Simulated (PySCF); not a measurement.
These 4 structures share the formula C6H9NS. Method used: PBE0-D3(BJ)/def2-SVP geometry optimisation, gas phase (PySCF 2.14.0). One conformer each; no zero-point energy, no entropy. No frequencies were run at this level. Point groups hold within 0.08 Å.

Problem. Order them by energy at this level, lowest first, and give relative energies in kJ/mol.
A. `[CH3:1][CH:2]([CH3:3])[c:4]1[cH:5][cH:6][s:7][n:8]1` with C1–C2–C4–C5 -63°
B. `[CH3:1][CH2:2][CH2:3][c:4]1[n:5][cH:6][cH:7][s:8]1` with C1–C2–C3–C4 -179°, C2–C3–C4–N5 107°
C. `[H]/[N:1]=[CH:2]\[C@H:3]1[CH2:4][CH2:5][C:6](=[S:7])[CH2:8]1` with N1–C2–C3–C4 116°, C2–C3–C4–C5 83°, C3–C4–C5–C6 28°, C4–C5–C6–S7 171°, C5–C6–C8–C3 -14°
D. `N(c1sccc1)(C)C`

Solution. B (0.0), A (24.4), D (60.9), C (93.4).

As drawn, the lowest has an aromatic ring, which the highest lacks; the highest has a C=N bond, an N–H bond and a C=S bond, which the lowest lacks.

```json
{"SMILES": "CCCc1nccs1", "E (Eh)": "-686.20078", "E rel (kJ/mol)": "0.0", "dipole (D)": "1.19", "point group": "C1", "A, B, C (MHz)": "4332, 982.2, 853.0"}
{"SMILES": "CC(C)c1ccsn1", "E (Eh)": "-686.19148", "E rel (kJ/mol)": "24.4", "dipole (D)": "2.25", "point group": "Cs", "A, B, C (MHz)": "3927, 1072, 1030"}
{"SMILES": "CN(C)c1cccs1", "E (Eh)": "-686.17758", "E rel (kJ/mol)": "60.9", "dipole (D)": "1.94", "point group": "C1", "A, B, C (MHz)": "3381, 1439, 1027"}
{"SMILES": "[H]/N=C\\[C@H]1CCC(=S)C1", "E (Eh)": "-686.16522", "E rel (kJ/mol)": "93.4", "dipole (D)": "3.10", "point group": "C1", "A, B, C (MHz)": "3620, 986.2, 889.0"}
```

Problem. As an exercise, what shares would exp(−E/RT) give at 2000 K from these electronic energies alone (no entropy, no degeneracies)?

Solution. RT = 16.629 kJ/mol: CCCc1nccs1 79.4 %, CC(C)c1ccsn1 18.3 %, CN(C)c1cccs1 2.0 %, [H]/N=C\[C@H]1CCC(=S)C1 0.3 %.

Cost: 4 timed runs behind this (PBE0-D3(BJ)/def2-SVP geometry optimisation; inputs of 17 atoms) took 69 to 86 s of wall time each, on one thread of Intel Xeon Platinum 8375C (where recorded). Some hosts were shared with other jobs.
